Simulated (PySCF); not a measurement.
HfI₄, singlet, at a GFN2-xTB geometry (such geometries of metal compounds can be far from the true shape) (core potentials on Hf, I).

The PySCF input:
```python
from pyscf import gto, scf, dft

mol = gto.Mole()
mol.atom = '''
    Hf   -0.00000000    0.00000000   -0.00000000
    I     2.15787916   -0.67548443   -1.60777706
    I     0.88007107    0.43252268    2.59539358
    I    -1.18880847    2.31130827   -0.97069936
    I    -1.84914175   -2.06834653   -0.01691715
'''
mol.basis = 'def2-sv(p)'
mol.ecp = {'Hf': 'def2-sv(p)', 'I': 'def2-sv(p)'}
mol.verbose = 4
mol.symmetry = True
mol.build()

mf = dft.RKS(mol)
mf.xc = 'pbe'
mf = mf.density_fit(auxbasis='def2-universal-jkfit')
mf.kernel()
mf.analyze()
```

Q: Predict the number of basis functions from DF-PBE/def2-SV(P) run with PySCF.

A: 129

Q: Estimate the dipole moment that DF-PBE/def2-SV(P) returns for this input.

A: 0.00 D

Q: What total energy does DF-PBE/def2-SV(P) give?

A: -1239.0490 Eh

Q: What nuclear repulsion energy does DF-PBE/def2-SV(P) give?

A: 666.8716 Eh

Q: Give the HOMO energy at the level DF-PBE/def2-SV(P).

A: -6.86 eV
